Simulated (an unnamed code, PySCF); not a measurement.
Gas-phase reaction 2 R1 → P1, each structure at its B3LYP-D3(BJ)/def2-TZVP stationary point, reached from a drawn start (curvature not checked).
P1, H4O2 (SMILES O.O) (charge 0, multiplicity 1):
```xyz
6

O      0.926    -0.113    -0.823
H      1.108     0.761    -1.186
H      0.599    -0.639    -1.561
H     -0.458     0.028     0.516
O     -1.226     0.147     1.098
H     -0.949    -0.184     1.957
```
R1, H2O (SMILES O) (charge 0, multiplicity 1):
| atom | x (Å) | y (Å) | z (Å) |
|---|---|---|---|
| O | 0.0000 | 0.0000 | 0.3896 |
| H | 0.0000 | 0.7650 | -0.1949 |
| H | 0.0000 | -0.7650 | -0.1949 |

P less R. No zero-point or thermal terms. One arrangement of each flexible species, with no search for the lowest. No counterpoise correction.

Cores are frozen in the correlated methods.

The values were computed with the unnamed code (Gaussian basis) for Hartree–Fock, density functionals and correlated methods; PySCF for the D3/D4 terms. All values are computed, each at the level named.

| level | reaction energy (kcal/mol) |
|---|---|
| HF/aug-cc-pVQZ | -3.35 |
| PBE/def2-TZVPPD | -5.07 |
| r2SCAN-D4/def2-TZVPPD | -5.28 |
| CAM-B3LYP-D4/def2-TZVPPD | -5.58 |
| B2PLYP/def2-TZVPPD | -4.79 |
| B2PLYP-D4/def2-TZVPPD | -5.06 |
| MP2/aug-cc-pVTZ | -5.17 |
| MP2/aug-cc-pVQZ | -5.08 |
| CCSD(T)/aug-cc-pVDZ | ? |

**Question.** What belongs in the gaps?

**Answer.** 
- CCSD(T)/aug-cc-pVDZ, reaction energy (kcal/mol): -5.29

The unnamed code is an electronic-structure program.
